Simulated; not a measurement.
The barium ion Ba3+, 53 electrons, occupied as [Kr] 4d9 5s2 5p5 6s1 (not the ground configuration). Method: scalar-relativistic Kohn-Sham, exchange-only LDA, spin-polarised, spherical densities, point nucleus; open shells are filled with parallel spins first (spin-orbit coupling, left out, can overturn this in heavy ions); computed with a radial shooting solver on a logarithmic mesh with Libxc functionals.

Normalised radial functions P(r) = r R(r), r in bohr:

r,5p down
0.001623,0.0015
0.00254,0.0033
0.003976,0.0072
0.006223,0.0155
0.00974,0.0326
0.01512,0.0642
0.02367,0.1175
0.03705,0.1844
0.05799,0.2158
0.09076,0.1116
0.1421,-0.1603
0.2206,-0.3128
0.3452,0.0470
0.5404,0.4759
0.8458,0.0000
1.324,-0.8008
2.055,-0.7337
3.217,-0.2143
5.035,-0.0162
7.881,-0.0002

5p down: eigenvalue -45.871 eV, 3 radial nodes at r = 0.111, 0.333, 0.846 bohr, <r> = 1.75 bohr, 90 % of the charge inside 2.52 bohr.

Run time: the calculation behind this took 0.25 s (wall time) on one thread (processor not recorded).
